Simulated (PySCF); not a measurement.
Order these species by their calculated properties.

Species are written as SMILES; each is one conformer at its optimised geometry, gas phase (atoms past krypton carry core potentials, spin–orbit coupling is left out); the electronic structure was computed with PySCF and density fitting.

The conformers computed, where there is a choice (atom-mapped SMILES and torsion angles):
- `[CH3:1][N:2]([CH3:3])[SiH:4]1[NH:5][SiH2:6][NH:7]1`: C1–N2–Si4–N5 -46°
- `[CH3:1][NH:2][N:3]([CH3:4])[CH2:5][C:6]([F:7])([F:8])[F:9]`: C1–N2–N3–C4 85°, N2–N3–C5–C6 136°, N3–C5–C6–F7 -60°
- `[CH2:1]=[C:2]([CH3:3])[AlH-:4]1[O+:5]([CH3:6])[AlH2-:7][O+:8]1[CH3:9]`: C1–C2–Al4–O5 137°

Question: Rank by HOMO–LUMO gap, lowest first (CAM-B3LYP/def2-SVPD at PBE0-D3(BJ)/def2-SVP geometries).
A. `CN(C)[SiH]1N[SiH2]N1`
B. `CNN(C)CC(F)(F)F`
C. `C[N](C)(C)->[W](<-[C-]#[O+])(<-[C-]#[O+])(<-[C-]#[O+])(<-[C-]#[O+])<-[C-]#[O+]`
D. `C=[C](C)[AlH-]1[O+](C)[AlH2-][O+]1C`

Answer: C (6.27 eV), A (8.74 eV), D (8.98 eV), B (9.53 eV).

Question: Rank by HOMO energy, lowest first (CAM-B3LYP/def2-SVPD at PBE0-D3(BJ)/def2-SVP geometries).
A. `C[N](C)(C)->[W](<-[C-]#[O+])(<-[C-]#[O+])(<-[C-]#[O+])(<-[C-]#[O+])<-[C-]#[O+]`
B. `[BH3-][N+]1=CC=CC=C1C#N`
C. `C=[C](C)[AlH-]1[O+](C)[AlH2-][O+]1C`
D. `CNN(C)CC(F)(F)F`
E. `CN(C)[SiH]1N[SiH2]N1`

Answer: B (-9.05 eV), C (-8.57 eV), D (-8.33 eV), E (-7.71 eV), A (-7.28 eV).

By how much do the two ends of that ranking differ?

By 1.77 eV, between `C[N](C)(C)->[W](<-[C-]#[O+])(<-[C-]#[O+])(<-[C-]#[O+])(<-[C-]#[O+])<-[C-]#[O+]` and `[BH3-][n+]1ccccc1C#N`.

Question: Rank by static isotropic polarisability, lowest first (CAM-B3LYP/def2-SVPD at PBE0-D3(BJ)/def2-SVP geometries).
A. `CN(C)[SiH]1N[SiH2]N1`
B. `C=[C](C)[AlH-]1[O+](C)[AlH2-][O+]1C`
C. `C[N](C)(C)->[W](<-[C-]#[O+])(<-[C-]#[O+])(<-[C-]#[O+])(<-[C-]#[O+])<-[C-]#[O+]`
D. `CNN(C)CC(F)(F)F`

Answer: D (71.0 au), A (95.9 au), B (119.8 au), C (173.2 au).

By how much do the two ends of that ranking differ?

By 102.2 au, between `C[N](C)(C)->[W](<-[C-]#[O+])(<-[C-]#[O+])(<-[C-]#[O+])(<-[C-]#[O+])<-[C-]#[O+]` and `CNN(C)CC(F)(F)F`.

Question: Rank by vertical ionisation energy, lowest first (ΔSCF CAM-B3LYP/def2-SVPD at PBE0-D3(BJ)/def2-SVP geometries).
A. `CN(C)[SiH]1N[SiH2]N1`
B. `C=[C](C)[AlH-]1[O+](C)[AlH2-][O+]1C`
C. `N(N(C)CC(F)(F)F)C`
D. `[BH3-][n+]1ccccc1C#N`

Answer: A (8.29 eV), C (9.04 eV), B (9.31 eV), D (9.90 eV).

Question: Rank by electronic spatial extent ⟨r²⟩ about the centre of nuclear charge, lowest first (CAM-B3LYP/def2-SVPD at PBE0-D3(BJ)/def2-SVP geometries).
A. `C=[C](C)[AlH-]1[O+](C)[AlH2-][O+]1C`
B. `CNN(C)CC(F)(F)F`
C. `[BH3-][N+]1=CC=CC=C1C#N`
D. `CN(C)[SiH]1N[SiH2]N1`

Answer: C (1128 bohr²), D (1266 bohr²), B (1377 bohr²), A (1862 bohr²).

Question: Rank by lowest triplet excitation (Tamm–Dancoff), lowest first (TDA CAM-B3LYP/def2-SVPD at PBE0-D3(BJ)/def2-SVP geometries).
A. `C[N](C)(C)->[W](<-[C-]#[O+])(<-[C-]#[O+])(<-[C-]#[O+])(<-[C-]#[O+])<-[C-]#[O+]`
B. `CNN(C)CC(F)(F)F`
C. `C=[C](C)[AlH-]1[O+](C)[AlH2-][O+]1C`
D. `[BH3-][n+]1ccccc1C#N`
E. `CN(C)[SiH]1N[SiH2]N1`

Answer: A (2.55 eV), D (3.56 eV), C (4.14 eV), E (5.64 eV), B (6.26 eV).

By how much do the two ends of that ranking differ?

By 3.71 eV, between `CNN(C)CC(F)(F)F` and `C[N](C)(C)->[W](<-[C-]#[O+])(<-[C-]#[O+])(<-[C-]#[O+])(<-[C-]#[O+])<-[C-]#[O+]`.

Time and hardware: 5 timed runs behind this (TDDFT CAM-B3LYP/def2-SVPD; inputs of 16 to 24 atoms) took 4.8 to 9.2 min of wall time each (median 5.9 min), on 1 to 2 threads of various Arm Neoverse and Intel Xeon processors. The hosts were shared with other jobs.
